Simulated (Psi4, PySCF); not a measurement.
C4H12AlN (SMILES CC(C)(C)[NH][AlH2]), singlet, at a GFN2-xTB geometry (such geometries of metal compounds can be far from the true shape), atoms displaced at random by about 0.03 Å a coordinate. Base run: TPSS/STO-3G, gradient (PySCF).

The PySCF input:
```python
from pyscf import gto, scf, dft

mol = gto.M(
    atom='''
Al   -1.14967700    1.28336931    1.13493069
H    -1.96530111    0.70769129    2.25128728
H    -0.61488705    2.71612172    1.32424799
N    -0.79934034    0.39168170   -0.31360146
C     0.43777110   -0.43181580   -0.43619879
C     1.25180452    0.06249453   -1.60335114
C     1.14073964   -0.29038204    0.86832663
C    -0.04481787   -1.94225639   -0.73143460
H    -1.32349201    0.27448215   -1.19308661
H     1.60596497    1.03363637   -1.41998650
H     2.16691907   -0.55563696   -1.59418493
H     0.81368401   -0.00337517   -2.52927072
H     2.04543064   -0.91414268    0.88432025
H     0.42621001   -0.67219944    1.67998512
H     1.35570712    0.74032688    1.10497657
H     0.85117646   -2.58769493   -0.76185498
H    -0.66579435   -2.23372262    0.07653385
H    -0.57496372   -2.01680381   -1.66844459
''',
    basis='sto-3g',
    verbose=4,
)

mf = dft.RKS(mol)
mf.xc = 'tpss'
mf.kernel()
g = mf.nuc_grad_method()
grad = g.kernel()
```

Programs used: Psi4, PySCF; a row that names a program was run with it.

The coordinate followed is z of atom 4.

The base run was repeated with changes; each row names its change, and settings that it needs were set with it.

```csv
change,dE/dx (Eh/bohr),net force (Eh/bohr)
base,0.010682,0.000033
grid_response = on,0.010637,0.000000
finite difference step (bohr) = 0.05; conv_tol = 1e-11,0.010430,-
conv_tol = 1e-4,0.010772,0.000033
grids.level = 1; grid_response = off,0.010382,0.000409
finite difference step (bohr) = 1e-5; conv_tol = 1e-11,0.010637,-
code = psi4,0.010563,0.000172
density fitting = on; auxbasis_response = off,0.009301,0.001816
grids.level = 5; grid_response = on,0.010643,0.000000
finite difference step (bohr) = 1e-4; conv_tol = 1e-11,0.010637,-
finite difference step (bohr) = 0.2; conv_tol = 1e-11,0.007329,-
conv_tol = 1e-11,0.010682,0.000033
```

The net force is zero for an exact gradient.
